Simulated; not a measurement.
The numbers below are computed, except where a source is named.
Species: Sr37+. Configuration: 2s1 (not the ground configuration).

Code: a radial shooting solver on a logarithmic mesh with Libxc functionals. Model: scalar-relativistic Kohn-Sham, LDA (Slater exchange, VWN5 correlation), spin-polarised, spherical densities, finite nucleus; open shells are filled with parallel spins first (spin-orbit coupling, left out, can overturn this in heavy ions); Fermi nuclear charge, rms radius 4.224 fm.

Energy parts (eV):
total: -5029.107
kinetic: 5182.175
electron-nucleus: -10216.788
Hartree: 79.883
exchange-correlation: -74.376

Orbitals (lengths in bohr, moments of r in powers of bohr):
orbital	occ.	eigenvalue (eV)	<r^4>
2s up	1	-4973.686	0.001257

The highest occupied level is 2s up at -4973.7 eV. The density falls to 0.001 e/bohr^3 at r = 0.49 bohr. Spin moment in Bohr magnetons: 1.

Timing: the calculation behind this took 0.02 s of wall time on one thread (processor not recorded).
